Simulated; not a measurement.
Single points on WCp(NO)2(CN) (C6H5N3O2W).

```yaml
crystal:
  periodic: [false, false, false]
  atoms:
    - {symbol: W, position_ang: [0.075880, 0.115959, -0.778401]}
    - {symbol: C, position_ang: [0.707392, -0.997785, 1.256870]}
    - {symbol: C, position_ang: [-0.716836, -1.003169, 1.222634]}
    - {symbol: C, position_ang: [-1.175703, 0.341354, 1.268589]}
    - {symbol: C, position_ang: [-0.026135, 1.194732, 1.327712]}
    - {symbol: C, position_ang: [1.136223, 0.366666, 1.322036]}
    - {symbol: H, position_ang: [1.351086, -1.877977, 1.236219]}
    - {symbol: H, position_ang: [-1.346546, -1.888580, 1.133897]}
    - {symbol: H, position_ang: [-2.217703, 0.663651, 1.256518]}
    - {symbol: H, position_ang: [-0.037940, 2.283899, 1.386136]}
    - {symbol: H, position_ang: [2.169535, 0.712377, 1.374463]}
    - {symbol: N, position_ang: [1.608806, 0.056945, -1.795041]}
    - {symbol: O, position_ang: [2.658670, 0.051666, -2.313806]}
    - {symbol: N, position_ang: [-0.652461, 1.467772, -1.793976]}
    - {symbol: O, position_ang: [-1.120611, 2.410047, -2.307965]}
    - {symbol: C, position_ang: [-0.917938, -1.482327, -1.692215]}
    - {symbol: N, position_ang: [-1.495699, -2.415247, -2.103680]}
basis:
  gaussian: {orbitals: def2-TZVP, fitting: {mean_field: def2-universal-jkfit}, initial_orbitals: start.molden}
hamiltonian: {xc: {name: r2SCANh}, dispersion: d4}
scf: {omitted_lower_state_checks: [starts]}
output: {orbitals: {seedname: orbitals}}
```

The file start.molden holds the orbitals of an earlier run on this structure, at another level or in another basis.

```sh
$ dft run in.yaml --threads 2 --pin off --events-out ev --progress --plain --max-ram 22528MiB --backend cuda --devices 0, --max-vram 18GiB
```

It prints (some lines left out):

```
Functional definition: r2SCANh
1152 factors; integrals over basis functions are off by at most 8.8e-1 eV
mean field evaluation 1: about -16690.1582 eV, gradient 6.8e0 eV
mean field evaluation 2: about -16690.2237 eV, gradient 8.1e-2 eV
mean field evaluation 4: about -16690.2381 eV, gradient 1.9e-4 eV
mean field -16690.23810902 eV, -613.3549374566 hartree, gradient 2.3e-5 eV, S^2 0.000000; 0 other end points of the search recorded, 0 dependent functions left out
reference -16690.23812187 eV, -613.3549379290 hartree; 46, 46 occupied and 365, 365 virtual orbitals, 1152 factors
Total energy: -16690.41437823 eV, -613.3614152306 hartree
Checks for a lower state left out: starts
```

It took 2.9 s on 2 threads of AMD EPYC 7R13 on a shared host and a share (18 GiB) of an NVIDIA H100 80GB HBM3, peak host memory 0.9 GiB.

First input, but with `hamiltonian: {xc: pbe0, dispersion: d4}`, `output: {forces: true, orbitals: {seedname: orbitals}}` (abridged; 3 s):

```
Functional definition: PBE0
mean field -16681.28524908 eV, -613.0259259226 hartree, gradient 2.4e-5 eV, S^2 0.000000
Total energy: -16681.81437641 eV, -613.0453709932 hartree
Atom 0 force     0.263243     0.453801    -0.262365 eV/Å
Atom 1 force    -0.065657     0.102158    -0.116467 eV/Å
Atom 2 force     0.079891     0.092632    -0.118950 eV/Å
Atom 3 force     0.111951    -0.024808    -0.123759 eV/Å
Atom 4 force     0.028987    -0.145662    -0.088177 eV/Å
Atom 5 force    -0.137974    -0.019725    -0.071094 eV/Å
Atom 6 force    -0.226136     0.327895     0.005732 eV/Å
Atom 7 force     0.225699     0.316901     0.016425 eV/Å
Atom 8 force     0.382040    -0.111233     0.002615 eV/Å
Atom 9 force     0.004553    -0.393670    -0.036576 eV/Å
Atom 10 force    -0.373665    -0.123328    -0.033443 eV/Å
Atom 11 force     0.429127     0.002866    -0.039950 eV/Å
Atom 12 force    -0.970469     0.026202     0.429179 eV/Å
Atom 13 force    -0.180395     0.388959    -0.033360 eV/Å
Atom 14 force     0.453908    -0.862819     0.423578 eV/Å
Atom 15 force    -0.823561    -1.321661    -0.502286 eV/Å
Atom 16 force     0.798458     1.291494     0.548899 eV/Å
Dipole moment:     0.415638     0.677311     1.277818 e Å
Checks for a lower state left out: starts
```

As the first input, with `gaussian: {orbitals: def2-TZVP, initial_orbitals: start.molden}`, `hamiltonian: {xc: pbe}`, `correlation: {method: rpa}` and without the key `output` (abridged; 5 s):

```
Functional definition: PBE
mean field -16683.75046893 eV, -613.1165210810 hartree, gradient 1.5e-6 eV, S^2 0.000000
11 core orbitals not correlated: weight in the atoms' cores, before any rotation towards them, 1.000 or more for the frozen orbitals, at most 0.000 for the correlated occupied ones
Total energy: -16685.58661037 eV, -613.1839980343 hartree
Checks for a lower state left out: starts
```

Geometry: r2SCAN-D4/def2-SVP.

In the def2 sets W takes a core potential; there is no spin–orbit coupling. Correlated methods freeze 11 core orbitals; core or outer-core shells of W are correlated, in sets that lack core-valence functions. Single mean-field runs in def2-TZVP are fitted with def2-universal-jkfit. The restricted singlet is unstable towards broken spin symmetry in Hartree–Fock (as tested in another run); at r2SCANh-D4/def2-TZVP, PBE0-D4/def2-TZVP this wasn't settled.
